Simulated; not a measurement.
Charge is removed step by step from the 4d (averaged over the sub-levels emptied) level of neutral antimony, starting from [Kr] 4d10 5s2 5p3. Method: Dirac Kohn-Sham, PBEsol, spin-unpolarised, spherical densities, point nucleus; open shells are shared between the two j in proportion to 2j + 1; computed with a radial shooting solver on a logarithmic mesh with Libxc functionals. At the starting occupation the eigenvalue is -33.417 eV. Estimate the energy to remove one whole electron from this level, the eigenvalue at the end, and how far E(n) bends from a straight line.

Answer. Delta-SCF 40.657 eV; final eigenvalue -48.262 eV; the deviation from the straight line is -1.858 eV at 0.5 electron removed, the largest on the grid computed. Slater's transition state (half an electron removed) gives 40.567 eV. Integrating minus the eigenvalue over the occupation (Janak's theorem) gives 40.657 eV. The mean slope of the eigenvalue, de/dn, is 14.8 eV per electron.

Cost: 11 timed runs behind this needed 0.17 to 0.19 s of wall time each (median 0.18 s), on one thread (processor not recorded).
